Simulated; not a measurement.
An input meant for the cluster CsF2 (charge 0, doublet).

```yaml
crystal:
  periodic: [false, false, false]
  atoms:
    - {symbol: Cs, position_ang: [0.264905, 0.452439, -0.079273]}
    - {symbol: F, position_ang: [-1.465730, 0.191000, -2.034223]}
    - {symbol: F, position_ang: [1.200835, -0.643440, 2.113497]}
basis:
  gaussian: {orbitals: def2-TZVP}
magnetization: {spin_polarized: true, initial_magnetization: 1}
hamiltonian: {xc: {name: PBE0}, dispersion: d3bjatm}
kpoints: {mp_grid: {grid: [2, 2, 2]}}
```

```sh
$ dft run in.yaml --threads 4 --pin off --events-out ev --progress --plain --max-ram 3916MiB
```

(1) Predict how the program answers.

Answers

(1) The program refused the input. The input holds a key that doesn't belong there.
```
Error: invalid value for `basis.gaussian`: such a run doesn't read kpoints; remove what it names
```

Time and hardware: the run behind this (3 atoms in its input) lasted 0.11 s of wall time on 4 threads of Intel Xeon at 2.5 GHz. The host was shared, and the program was a development build.
